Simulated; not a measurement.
Results of a calculation; reference values are marked as such.
Hs, 108 electrons, occupied as [Rn] 5f14 6d3 7s2 7p3 (not the ground configuration).

Code: a radial shooting solver on a logarithmic mesh with Libxc functionals. Model: scalar-relativistic Kohn-Sham, PBE, spin-unpolarised, spherical densities, point nucleus.

Energy parts (Ry):
total: -85248.4725
kinetic: 110947.1337
electron-nucleus: -225518.1914
Hartree: 30596.9626
exchange-correlation: -1274.3773

Orbitals (lengths in bohr, moments of r in powers of bohr):
\begin{tabular}{lrrr}
orbital & occ. & eigenvalue (Ry) & <r^2> \\ \hline
1s & 2 & -12874.98 & 0.0001580 \\
2s & 2 & -2575.498 & 0.002312 \\
2p & 6 & -1972.259 & 0.002341 \\
3s & 2 & -683.0428 & 0.01500 \\
3p & 6 & -521.4964 & 0.01764 \\
3d & 10 & -418.1427 & 0.01498 \\
4s & 2 & -191.2221 & 0.06728 \\
4p & 6 & -138.9971 & 0.08398 \\
4d & 10 & -99.62422 & 0.09056 \\
4f & 14 & -61.94639 & 0.08288 \\
5s & 2 & -48.03688 & 0.2641 \\
5p & 6 & -30.91480 & 0.3521 \\
5d & 10 & -16.86683 & 0.4597 \\
5f & 14 & -3.98177 & 0.7483 \\
6s & 2 & -8.58592 & 1.155 \\
6p & 6 & -4.23636 & 1.823 \\
6d & 3 & -0.96634 & 3.944 \\
7s & 2 & -0.98397 & 7.010 \\
7p & 3 & -0.28983 & 15.76 \\
\end{tabular}

The highest occupied level is 7p at -3.943 eV. Summed over all electrons, <r^2> = 107.1 bohr^2, which gives a Langevin (diamagnetic) susceptibility term of -84.8 x 10^-6 cm^3/mol. The density falls to 0.001 e/bohr^3 at r = 5.29 bohr.

The run behind this took 0.23 s on one thread (processor not recorded).
